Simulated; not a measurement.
A structure relaxed at PBE0-D4/def2-SVP, charge 0, singlet:

```xyz
19

C    -0.332    1.726    0.536
C    -1.587    2.295   -0.132
C     0.759   -0.974   -1.307
C     2.219   -1.332   -1.015
C    -0.926   -1.468    1.642
Ga   -0.173   -0.239    0.287
H     0.565    2.215    0.121
H    -0.345    1.958    1.615
H    -1.672    3.387    0.001
H    -1.599    2.107   -1.219
H    -2.511    1.855    0.279
H     0.710   -0.240   -2.129
H     0.219   -1.871   -1.657
H     2.732   -1.742   -1.901
H     2.804   -0.454   -0.691
H     2.309   -2.089   -0.218
H    -0.167   -1.651    2.423
H    -1.200   -2.446    1.218
H    -1.805   -1.037    2.145
```

Problem. Give its formula, name or SMILES.

Solution. GaEt2Me (C5H13Ga).

Problem. Summarise the bond lengths by kind (pairs closer than 1.2 times the sum of covalent radii, bridged metal pairs left out).

Solution. 3 × C–Ga 1.98 to 1.99 Å; 2 × C–C 1.53 Å; 13 × C–H 1.10 Å.

Another isomer (singlet) lies 0.20 eV lower at PBE0-D4/def2-TZVP; other spin states weren't run for this one.

Time and hardware: a run of the PBE0-D4/def2-SVP relaxation behind this (19 atoms in its input) took 13 s of wall time on 4 threads of Arm Neoverse V2. Launch command: `dft run in.yaml --threads 4 --pin off --events-out ev --progress --plain --max-ram 4787MiB`. The host was shared, so the time is rough. The program was a development build.
